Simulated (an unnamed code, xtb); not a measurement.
One start relaxed at several levels (xtb for GFN2-xTB, else the unnamed code in def2-SVP; the unnamed code runs restricted): SiGeF6, start arrangement: two monomers face to face.

```xyz
8

Si    -0.5114    -1.0841    -1.1411
Ge     0.5114     1.0841     1.1411
F     -0.6001     0.1518    -2.2756
F     -1.8487    -1.4514    -0.1928
F      0.9145    -1.9527    -0.9549
F     -0.9909     1.9993     0.9450
F      0.6048    -0.2180     2.3364
F      1.9204     1.4711     0.1420
```
Charge 0, spin multiplicity 1.

Bonds are judged by distance (1.2 times the sum of covalent radii, 1.32 for bridging hydrogen, 1.5 where pieces are held stiffly; atoms across a flat four-ring of two O, N, S or halogen bridges, and doubly bridged s-block atoms, are not joined).

| level | first stationary point | lowering from it (kcal/mol) | final structure | point group | F–Ge bonds (Å) | F–Si bonds (Å) | Ge–Si bonds (Å) | lowest mode (cm⁻¹) | rough cost (core-s, shared machine) |
|---|---|---|---|---|---|---|---|---|---|
| GFN2-xTB | very flat minimum (lowest mode 16 cm⁻¹; its symmetry is not resolved) | 0.0 | three-dimensional, 7 bonds (6 F with 1 neighbour, 1 Ge with 4 neighbours, 1 Si with 4 neighbours) F[Si](F)(F)[Ge]([F])([F])[F] | C3v | 1.723 | 1.570 | 2.320 | 16 | - |
| PBE | very flat minimum (lowest mode 16 cm⁻¹; its symmetry is not resolved) | 0.0 | three-dimensional, 7 bonds (6 F with 1 neighbour, 1 Ge with 4 neighbours, 1 Si with 4 neighbours) F[Si](F)(F)[Ge]([F])([F])[F] | C3v | 1.738 | 1.612 | 2.382 | 16 | 100 |
| B3LYP (VWN5) | very flat minimum (lowest mode 18 cm⁻¹; its symmetry is not resolved) | 0.0 | three-dimensional, 7 bonds (6 F with 1 neighbour, 1 Ge with 4 neighbours, 1 Si with 4 neighbours) F[Si](F)(F)[Ge]([F])([F])[F] | C3v | (withheld) | (withheld) | (withheld) | 18 | 400 |

Q: Estimate the withheld B3LYP (VWN5) entries.

A: 
- B3LYP (VWN5), F–Ge bonds (Å): 1.725
- B3LYP (VWN5), F–Si bonds (Å): 1.599
- B3LYP (VWN5), Ge–Si bonds (Å): 2.379

GFN2-xTB: Another start of this set ends 38.4 kcal/mol lower at this level (F4Si + F2Ge, closest contact Ge···F 3.17 Å; C2v).
PBE: Another start of this set ends 9.82 kcal/mol lower at this level (F4Si + F2Ge, closest contact Ge···F 3.48 Å; C2v).
B3LYP (VWN5): Another start of this set ends 14.7 kcal/mol lower at this level (F4Si + F2Ge, closest contact Ge···F 3.58 Å; C2v).
